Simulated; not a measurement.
`C[Se][GeH2][F]` + `N[Si](N)(O)O` → `C[Se][GeH2][OH]` + `N[Si](N)(O)F`  (redistribution)

Program: an electronic-structure code. Geometries: PBE0-D4/def2-TZVP. ΔE: electronic, gas phase. CBS: MP2 limit from def2 TZ/QZ plus the TZ coupled-cluster correction, frozen cores. DFT in def2-TZVPP. B3LYP here is the variant with VWN-RPA as its local correlation; programs differ in this. For Ge, Se outer-core shells are correlated without core-valence functions, which leaves a few kJ/mol of doubt a bond. Scalar relativity is left out up to krypton. Each species was taken in one conformer, which may not be the lowest.

```
             level  ΔE (kcal/mol)  difference from CCSD(T)/CBS
            PBE-D4           -4.2                          0.9
         r2SCAN-D4           -4.6                          0.5
           PBE0-D4           -4.5                          0.6
          B3LYP-D4           -4.2                          0.9
            B2PLYP           -4.7                          0.4
               PBE           -4.2                          0.9
            r2SCAN           -4.6                          0.5
             B3LYP           -4.2                          0.9
     HF/def2-TZVPP           -4.5                          0.6
SCS-MP2/def2-TZVPP           -5.3                         -0.2
   CCSD/def2-TZVPP           -5.3                         -0.2
CCSD(T)/def2-TZVPP           -5.3                         -0.2
    MP2/def2-QZVPP           -5.3                         -0.2
      HF/CBS(def2)           -4.3                          0.8
     MP2/CBS(def2)           -5.2                         -0.1
    CCSD/CBS(def2)           -5.0                          0.1
       CCSD(T)/CBS           -5.1                            0
```

Largest T1 diagnostic among the species: 0.011.

In def2-TZVPP, CCSD(T) changes the Hartree–Fock value by −0.8 kcal/mol (the triples alone add −0.1 kcal/mol) and MP2 changes it by −1.0 kcal/mol.

CCSD(T)/CBS has its own doubt, a few kJ/mol and more with outer-core shells, so smaller differences from it don't rank the levels.

Wall times of runs on species here (9 to 11 atoms): PBE-D4/def2-TZVPP single point (4 runs), 1.9 to 2.5 s each; PBE0-D4/def2-TZVPP single point (4 runs), 2.4 to 3.5 s each; B3LYP-D4/def2-TZVPP single point (4 runs), 3.6 to 5.5 s each; MP2/def2-QZVPP single point (4 runs), 16 to 25 s each; PBE0-D4/def2-TZVP vibrational analysis (3 runs), 93 s to 2.1 min each; CCSD(T)/def2-TZVPP single point (4 runs), 93 s to 4 min each. They ran on 4 threads of various Arm Neoverse and Intel Xeon processors (where recorded). Some hosts were shared, so the times are rough. The program was a development build.
